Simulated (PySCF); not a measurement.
Trends in electronic spectra. Computed, not measured: TDDFT wB97X-D/def2-SVPD, vertical, gas phase, core orbitals frozen in the response in PySCF 2.14.0, density-fitted response routines. Geometries: GFN2-xTB; one conformer of each isolated species. Triplets are in the Tamm–Dancoff approximation. Ions are computed without counter-ions or solvent.

Question: Rank by computed LUMO energy, highest first.
A. `C1CC[SiH2]C1`
B. `c1ccccc1[CH2+]`
C. `CC(=O)c1csnn1`
D. `C=N[SiH2]C#CC`
E. `C#C[C@@H]1C(=C)[C@@H]1O[SiH2]F`
F. `C1C[SiH2]C1`

Answer: A (2.18 eV), F (1.97 eV), D (1.14 eV), E (0.99 eV), C (-0.57 eV), B (-7.25 eV).

```
                        SMILES  LUMO (eV)  gap (eV)  f (S1)  α (au)  S1 (eV)    S1 mainly
                  C1CC[SiH2]C1       2.18     12.10   0.010    71.4     7.83    H→L (85%)
                   C1C[SiH2]C1       1.97     11.69   0.017    60.7     7.13  H-1→L (93%)
                 C=N[SiH2]C#CC       1.14      9.98   0.000    81.2     4.15    H→L (95%)
C#C[C@@H]1C(=C)[C@@H]1O[SiH2]F       0.99     10.37   0.015    92.6     5.86    H→L (61%)
                 CC(=O)c1csnn1      -0.57      9.17   0.000    79.5     4.00    H→L (49%)
                [CH2+]c1ccccc1      -7.25      7.47   0.034    77.5     3.27    H→L (99%)
```

H and L stand for HOMO and LUMO.

Run times: 6 timed runs behind this (TDDFT wB97X-D/def2-SVPD; inputs of 12 to 16 atoms) needed 15 s to 2.1 min of wall time each (median 28 s), on one thread of Arm Neoverse N1 or Arm Neoverse V1 (where recorded). Some hosts were shared with other jobs.
